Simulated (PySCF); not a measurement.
Telling isomers of C$_{3}$H$_{7}$BO$_{2}$ apart by NMR

PySCF 2.14 calculation with geometry: PBE0-D3(BJ)/def2-SVP, couplings computed with B3LYP/pcJ-1 (spin–dipole term left out of most H,H and C,H couplings) and PBE0/pcSseg-1 with gauge-including orbitals; gas phase, no relativistic terms, one averaged value for each set of equivalent atoms, a single conformation.

Referencing at the same level of theory: 1H and 13C vs TMS. Multiplet labels drop J under 1 Hz and among equivalent protons, and merge close values. Unscaled 3J(H,H) run several per cent high. Couplings to H on boron are left out. Carbons bonded to boron are broad in practice. Shifts are as computed. Against solution values, carbons near 30 ppm lie about +2 ppm off and those near 130 ppm about +5 ppm. Of 1211 compounds with measured shifts, 218 miss one by over three times the rms of a fit or turn the order of signals round; such compounds aren't used in these exercises. OH and NH positions are gas-phase values without hydrogen bonding to other molecules.

(1) Tabulate the signals of `OB(O)C1CC1`, `B1OCCCO1` and their relative energies.

(2) What is the quickest way to tell OB(O)C1CC1 from B1OCCCO1?

Results:

(1) 
```json
{"SMILES": "OB(O)C1CC1", "carbon types": "1×CH 2×CH2", "δC": "6.6, -3.6", "δH": "3.57 (br s, 2H), 0.67 (m, 2H), 0.56 (m, 2H), -0.80 (tt, 1H)", "E rel. (kcal/mol)": "0.0"}
{"SMILES": "B1OCCCO1", "carbon types": "3×CH2", "δC": "62.4, 29.8", "δH": "4.08 (br, 1H), 3.93 (m, 4H), 1.68 (m, 2H)", "E rel. (kcal/mol)": "5.6"}
```

Energies are electronic energies at PBE0/pcSseg-1 on these geometries, without zero-point or thermal terms, each for the one conformer computed, which needn't be the lowest.

(2) Both give the same number of carbon signals, but DEPT or the intensities differ. The first has a three-membered-ring carbon (CH) at -3.6 ppm, the second an sp3 CH2 bonded to O at 62.4 ppm. Their most deshielded carbons lie at 6.6 and 62.4 ppm. In the proton spectra the most deshielded non-exchanging signals are 0.67 (m, 2H) and 4.08 (br, 1H).

Wall times with 13 atoms in the input: PBE0/pcSseg-1 NMR shielding (2 runs), 8.9 to 11 s each; B3LYP/pcJ-1 indirect spin-spin coupling (2 runs), 23 to 27 s each. They ran on one thread of Intel Xeon Platinum 8488C (where recorded). This isn't a like-for-like benchmark. Some hosts were shared with other jobs, which can slow a run.
